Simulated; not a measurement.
A set of 12 reactions (group exchange), with CCSD(T)/CBS values in kJ/mol:

| reaction | ΔE |
| --- | --- |
| `F[SiH](Cl)C#C[SiH2]Cl` + GeH₄ → `F[SiH](Cl)C#[C][GeH3]` + `[SiH3]Cl` | 16.5 |
| `C[BH][AlH][SiH2]C` + CH₃OH → `C[SiH2][AlH][CH2]O` + `BC` | -12.9 |
| `C=C(N)[TeH]` + CH₄ → `C=C(C)[TeH]` + NH₃ | -12.2 |
| `[SiH3][O][AlH][Br]` + SiH₄ → `[SiH3][O][AlH][SiH3]` + HBr | 166.6 |
| `[SiH3]/N=C/Cl` + `O=COCO` → `O=C([SiH3])OCO` + `N=CCl` | 59.9 |
| `O=CC([SiH3])[SeH]` + `[SeH][SnH3]` → `[SeH][SnH2][SeH]` + `O=CC[SiH3]` | -126.4 |
| `CO[BH][ZnH]` + `C[SiH3]` → `C[SiH2][BH][ZnH]` + CH₃OH | 158.4 |
| `CO[CH2][AlH][OH]` + `C[SiH](O)S` → `C[SiH](S)[AlH][OH]` + `COCO` | 137.0 |
| `O=CC([SiH3])[SeH]` + `CB(F)F` → `O=CCB(F)F` + `[SiH3]C[SeH]` | 14.3 |
| `CC[SiH2][AlH2]` + `NCF` → `NC[SiH2][AlH2]` + `CCF` | 40.5 |
| `CC(O)(F)[SeH]` + `FCO[SiH3]` → `FCO[SiH2][SeH]` + `CC(O)F` | -118.5 |
| `BCB` + `C#CC` → `BCC#C` + `BC` | 18.0 |

Computed with an electronic-structure code on PBE0-D4/def2-TZVP structures; ΔE is electronic, products minus reactants. CBS: MP2 limit from def2 TZ/QZ plus the TZ coupled-cluster correction, frozen cores. This one scheme is used for every species. DFT in def2-TZVPP. B3LYP here is the variant with VWN-RPA as its local correlation; programs differ in this. Elements past krypton have def2 core potentials. For Br, Ge, Se, Sn, Te outer-core shells are correlated without core-valence functions, which leaves a few kJ/mol of doubt a bond. Scalar relativity is left out up to krypton. One conformer a species, not always the lowest. Close contacts that the SMILES don't draw, and that count in the energies: Al···S 2.63 Å in `C[SiH](S)[AlH][OH]`.

Question: Give the mean, mean absolute and largest difference (level minus CCSD(T)/CBS, kJ/mol) for: r2SCAN-D4, PBE0-D4, ωB97X-V, PBE, r2SCAN, PBE0, B3LYP, HF/def2-TZVPP, SCS-MP2/def2-TZVPP, CCSD/def2-TZVPP, HF/def2-QZVPP, HF/CBS(def2), MP2/CBS(def2), CCSD/CBS(def2). (Best estimate.)

Answer: Computed: 
```tsv
level	mean	mean absolute	largest
r2SCAN-D4	2.6	4.5	13.7
PBE0-D4	-1.0	5.9	-21.1
ωB97X-V	0.4	3.0	8.9
PBE	-0.5	8.1	-25.7
r2SCAN	2.5	4.4	14.1
PBE0	-1.2	5.5	-20.6
B3LYP	1.6	4.0	13.6
HF/def2-TZVPP	-0.1	9.9	19.2
SCS-MP2/def2-TZVPP	2.8	4.6	9.8
CCSD/def2-TZVPP	0.2	2.0	5.8
HF/def2-QZVPP	0.0	10.3	-19.1
HF/CBS(def2)	0.1	10.4	-19.2
MP2/CBS(def2)	2.9	4.5	12.3
CCSD/CBS(def2)	-0.7	2.0	-4.4
```

The largest T1 diagnostic in the set is 0.016, for `CO[BH][ZnH]` (customary mark 0.02).

CCSD(T)/CBS is a level of theory with its own doubt, and the functionals carry their triple-zeta basis error, so these figures describe this set and don't rank the functionals.

Wall-clock times of runs on species here (2 to 15 atoms): PBE0-D4/def2-TZVPP single point (45 runs), 0.25 to 10 s each on 2 to 4 threads, plus one NVIDIA H100 GPU for one of the runs; wB97X-V/def2-TZVPP single point (45 runs), 0.75 to 20 s each on 2 to 4 threads, plus one NVIDIA H100 GPU for one of the runs; PBE0-D4/def2-TZVP relaxation (45 runs), 0.85 s to 2.2 min each on 2 to 4 threads, plus one NVIDIA H100 GPU for 2 of the runs; CCSD(T)/def2-TZVPP single point (43 runs), 0.55 s to 22 min each on 2 to 4 threads, plus one NVIDIA H100 GPU for 3 of the runs. They ran on various AMD EPYC, Arm Neoverse and Intel Xeon processors (where recorded). Some hosts and some GPUs were shared, and the program was a development build.
